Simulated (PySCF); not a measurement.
Species: Se(OMe)2, C2H6O2Se.
Bonds: Se1–O2, Se1–O7, O2–C3, O7–C8. Hydrogens: H4, H5, H6 on C3; H9, H10, H11 on C8.

Computed with TDDFT B3LYP/def2-SVPD, vertical, gas phase, core orbitals frozen in the response (PySCF). Isolated species at its PBE0-D3(BJ)/def2-SVP geometry (one conformer only). Relativistic effects, spin–orbit coupling among them, are left out although an element past zinc is present.

| state | E (eV) | λ (nm) | f | \|μ\| (D) | symmetry | main configurations (H = HOMO, L = LUMO) |
| --- | --- | --- | --- | --- | --- | --- |
| S1 | 3.74 | 331.8 | 0.0002 | 0.11 | – | H→L (100%) |
| S2 | 4.49 | 275.9 | 0.0002 | 0.10 | – | H→L+1 (99%) |
| S3 | 5.74 | 216.1 | 0.0028 | 0.36 | A | H-1→L (71%), H-2→L (27%) |
| S4 | 5.81 | 213.4 | 0.068 | 1.76 | B | H→L+2 (98%) |
| S5 | 5.86 | 211.6 | 0.013 | 0.78 | B | H-2→L (54%), H-1→L (20%), H-1→L+1 (18%) |
| S6 | 6.25 | 198.5 | 0.011 | 0.68 | A | H-2→L+1 (70%), H-1→L+1 (27%) |
| S7 | 6.41 | 193.4 | 0.0062 | 0.50 | A | H→L+3 (98%) |
| S8 | 6.56 | 189.1 | 0.021 | 0.91 | B | H→L+4 (97%) |
| S9 | 6.71 | 184.9 | 0.026 | 1.01 | A | H→L+5 (98%) |
| S10 | 6.71 | 184.8 | 0.093 | 1.92 | B | H-1→L+1 (50%), H-2→L+1 (20%), H-2→L (16%) |

Triplets (Tamm–Dancoff): T1 3.06 eV, H→L (98%); T2 3.56 eV, H→L+1 (97%); T3 5.21 eV, H-2→L (64%), H-1→L (25%); T4 5.37 eV, H-1→L (63%), H-2→L (25%).

The lowest singlet comes at 332 nm (361 kJ/mol) in the ultraviolet; it is dark (f under 0.0005); its leading configuration is HOMO→LUMO (100%). The strongest level in the table is S10 at 6.71 eV (185 nm, f = 0.093). It is the last of those listed, so stronger ones may follow. S9/S10 lie within about 0.01 eV of each other. Löwdin shares by element: HOMO selenium 68%, oxygen 26%; LUMO selenium 62%, oxygen 28%. Orbital energies (eV): HOMO-3 -9.56, HOMO-2 -8.22, HOMO-1 -8.22, HOMO -6.28, LUMO -1.26, LUMO+1 -0.75, LUMO+2 0.37. Of the 10 states listed, 6 reach f = 0.01 and 2 stay under 0.0005. The oscillator strengths of these states sum to 0.242; summed over the whole spectrum of an exact calculation they would give the number of electrons, 68 (Thomas–Reiche–Kuhn). Symmetry labels in C2 follow from the direction of the transition dipole and are given only for states with f of 0.002 or more. Singlets were solved by full linear response, triplets in the Tamm–Dancoff approximation.

Timing: the TDDFT B3LYP/def2-SVPD run behind this (11 atoms in its input) took 24 s of wall time on one thread of Arm Neoverse V1, with a peak memory of 0.74 GiB. The host was shared, so the time is rough.
